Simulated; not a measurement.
Reaction (ligand exchange at the Al–C bond): `[CH3][AlH][C]1(O)BC1` + `N=C=O` → `[CH3][AlH][N]=C=O` + `OC1BC1`

Gas-phase electronic energies from the program, PBE0-D4/def2-TZVP geometries. CCSD(T)/CBS adds triple-zeta CCSD(T) − MP2 to the extrapolated MP2 energy (def2 sets, frozen cores). This one scheme is used for every species. Functionals use def2-TZVPP. B3LYP here is the variant with VWN-RPA as its local correlation; programs differ in this. Each species was taken in one conformer, which may not be the lowest.

Is it downhill or uphill in electronic energy at CCSD(T)/CBS, and by how much? (Best estimate.)

The program gave: Downhill: ΔE = -136.5 kJ/mol.

What do these levels give: PBE0-D4, B3LYP-D4, r2SCAN, PBE0, B3LYP, MP2/def2-TZVPP? (An estimate is asked.)

The calculation gave: PBE0-D4 -128.4, B3LYP-D4 -141.7, r2SCAN -129.5, PBE0 -133.0, B3LYP -150.1, MP2/def2-TZVPP -139.1 kJ/mol.

Largest T1 diagnostic among the species: 0.018.

From PBE to PBE0 (25 % exact exchange), in def2-TZVPP and without D4, ΔE moves by −14.8 kJ/mol. In def2-TZVPP, CCSD(T) changes the Hartree–Fock value by +57.1 kJ/mol (the triples alone add +11.5 kJ/mol) and MP2 changes it by +55.8 kJ/mol. The D4 term adds +8.4 kJ/mol with B3LYP and +4.6 kJ/mol with PBE0; it sums over pairs of atoms, weighted by their polarisabilities, and B3LYP, whose exchange is more repulsive, gets the larger term.

Wall times of runs on species here (4 to 14 atoms): PBE0-D4/def2-TZVPP single point (4 runs), 1.1 to 3 s each on 2 to 4 threads; PBE0-D4/def2-TZVP vibrational analysis (3 runs), 16 s to 1.7 min each on 2 threads. They ran on Arm Neoverse V1 or Intel Xeon Platinum 8488C (where recorded). Some hosts were shared, and the program was a development build.
